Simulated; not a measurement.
Molecule: BeH$_{2}$, net charge 0, triplet state. 
Structure (B3LYP-D3(BJ)/def2-TZVP minimum search):
```xyz
3

Be    -0.4005    -0.1824     0.0842
H      1.0134     0.0764     0.2170
H      0.5886     0.6533    -0.5538
```
Charge 0, spin multiplicity 3.

Basis-set convergence of Hartree-Fock and CCSD correlation energies (hartree) with the program. Cores are frozen in MP2, double hybrids, RPA and coupled cluster. Open shells: UHF or UKS. Spin-orbit coupling is left out. Non-relativistic.

```csv
basis,functions,E(HF),"E(corr, CCSD)"
def2-SVP,19,-15.63760,-0.04755
def2-TZVPP,47,-15.65789,-0.05882
def2-QZVPP,96,-15.66096,-0.06206
```

**Question.** Extrapolate the correlation energy of the two largest sets (X = 3 and 4) as X^-3.

**Answer.** E(corr) = (64·(-0.06206) - 27·(-0.05882))/37 = -0.0644 Eh, an estimate of the basis-set limit. The largest set recovers 96.3 % of it.
